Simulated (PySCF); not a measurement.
Compound: C5H12GeN2.
Cartesian coordinates in Å at the PBE0-D3(BJ)/def2-SVP level; atoms count from 1:
```xyz
20
C5H12GeN2 angstrom
C      2.6100   -1.3128   -0.5262
C      1.2665   -1.3037   -0.5545
N      0.4374   -0.3611    0.0159
C      0.8884    1.0153    0.2115
C     -0.3241    1.8714   -0.1778
C     -1.1701    0.8849   -0.9883
N     -0.9263   -0.3942   -0.3432
Ge    -2.0088   -0.9240    1.0788
H      3.1952   -0.5407   -0.0222
H      3.1512   -2.1297   -1.0039
H      0.7051   -2.1101   -1.0361
H      1.7526    1.2003   -0.4506
H      1.2174    1.2006    1.2472
H     -0.0382    2.7690   -0.7448
H     -0.8756    2.2004    0.7166
H     -0.8202    0.8441   -2.0369
H     -2.2434    1.1260   -1.0004
H     -1.5571   -2.3398    1.4578
H     -3.4584   -0.9139    0.5582
H     -1.8842    0.0136    2.3050
```

All values: PBE0/pcSseg-1 (PySCF, non-relativistic), on one gas-phase PBE0-D3(BJ)/def2-SVP geometry that isn't relaxed in the solvent. The solvent is an IEF-PCM continuum (van der Waals radii × 1.2). Specific hydrogen bonds and non-electrostatic terms are outside this model. Spin–orbit coupling is left out although an atom past zinc is present.

```tsv
run	E − E(gas) (kJ/mol)	HOMO (eV)	HOMO–LUMO gap (eV)	dipole (D)
gas	0.00	-5.43	6.01	2.16
P	-5.92	-5.45	6.11	2.46
Q	-15.56	-5.53	6.28	2.99
```

The runs were made in cyclohexane and methanol. Which run belongs to which solvent?

P = cyclohexane, Q = methanol. The dielectric constants are 2.017 (cyclohexane), 32.61 (methanol), and the energy falls further as ε rises. In this model the ground state sees the solvent through ε alone.

How constant is the ratio of the lowering to (ε − 1)/(2ε + 1)?

```
    solvent  (ε − 1)/(2ε + 1)  E − E(gas) (kJ/mol)  ratio (kJ/mol)  polarisation term (kJ/mol)
cyclohexane             0.202                -5.92           -29.3                       -6.22
   methanol             0.477               -15.56           -32.6                      -17.80
```

The ratio changes by +11.3 % in size from cyclohexane to methanol. The polarisation term is half the interaction of the solute with the induced surface charges.

On one thread of an Arm Neoverse N1, no GPU, shared host with 64 logical CPUs at a one-minute load of 58, this took 84 s and 1.2 GiB of memory at its peak. This is the whole shielding run at PBE0/pcSseg-1 in methanol, SCF included.
